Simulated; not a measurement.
Results of a calculation; reference values are marked as such.
Trend from O2+ to Po2+: ionisation energy by Delta-SCF between NIST ground configurations, and size. Code: a radial shooting solver on a logarithmic mesh with Libxc functionals. Model: scalar-relativistic Kohn-Sham, r2SCAN, spin-polarised, spherical densities, finite nucleus; open shells are filled with parallel spins first (spin-orbit coupling, left out, can overturn this in heavy ions); meta-GGA in the generalised Kohn-Sham scheme; Fermi nuclear charge, rms radius of each element as measured or else 0.836 A^(1/3) + 0.57 fm.

species      configuration  configuration of the ion  IE (eV)  NIST (eV)       kind  -e(HOMO) (eV)  outermost  <r> outermost (bohr)
O2+           [He] 2s2 2p2              [He] 2s2 2p1   55.900     54.936  semi-emp.    45.759 (2p)         2s                  1.05
S2+           [Ne] 3s2 3p2              [Ne] 3s2 3p1   35.155      34.86  semi-emp.    29.375 (3p)         3p                  1.75
Se2+     [Ar] 3d10 4s2 4p2         [Ar] 3d10 4s2 4p1   31.977      31.70       exp.    26.794 (4p)         4p                  1.97
Te2+     [Kr] 4d10 5s2 5p2         [Kr] 4d10 5s2 5p1   27.800      27.84       exp.    23.416 (5p)         5p                  2.33
Po2+              [Hg] 6p2                  [Hg] 6p1   26.346         27  semi-emp.    22.215 (6p)         6p                  2.46

Reference values: NIST Atomic Spectra Database (exp. = measured, semi-emp. = semi-empirical, theory = theoretical value adopted there). Open shells are spherical and high-spin; term and fine-structure splittings are not resolved. Spin-orbit splitting is averaged out at the scalar-relativistic level.

Timing: 10 timed runs behind this took 0.1 to 0.29 s of wall time each (median 0.17 s), on one thread (processor not recorded).
